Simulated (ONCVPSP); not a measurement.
## protactinium: ONCV pseudisation with PBEsol, scalar-relativistic reference atom.

```
Element                 : Pa
Generator               : ONCVPSP 4.0.1
Type                    : optimised norm-conserving Vanderbilt (ONCV)
Functional              : PBEsol
Relativity              : scalar-relativistic
Frozen core             : [Xe] 4f14 5d10
Valence charge          : 13
Reference configuration : 5f2 6s2 6p6 6d1 7s2
Partial waves           : 6s+7s: rc 2.60 bohr, ncon 4, nbas 8, qcut 4.9 1/bohr, 2 projectors; 6p: rc 3.15 bohr, ncon 5, nbas 9, qcut 5.1 1/bohr, 1 projector; 6d: rc 2.80 bohr, ncon 5, nbas 8, qcut 3.9 1/bohr, 2 projectors, debl 0.6 Ha; 5f: rc 1.50 bohr, ncon 3, nbas 8, qcut 13.6 1/bohr, 1 projector
Local potential         : polynomial inside 1.40 bohr (lpopt 5, dvloc0 4 Ha)
Core correction         : none
```

Problem. Does the generator finish with these settings?

Solution. Yes, a potential is produced and its reference levels are reproduced.

Problem. Estimate the cutoffs (Ha) at which the residual kinetic energy of the hardest occupied pseudo-wave falls to 1 and 0.1 mHa per electron.

Solution. 51 Ha and 60 Ha.

Problem. Does the potential have ghost states?

Solution. Ghosts flagged at negative energy: s at -0.29 eV; no localised positive-energy state flagged. A true bound ghost makes a file unfit for plane-wave use.

Problem. Which valence shell sets the plane-wave cutoff?

Solution. 5f: 51 Ha for 1 mHa per electron, against 8 Ha for 6s.

Its largest configuration-test error is +234 meV (5f2 6s2 6p6 6d1 7s1 7p1). 1 of 4 tests not solved or not reliable.

Timing: the ONCVPSP run behind this needed 7.1 s on one thread (processor not recorded).
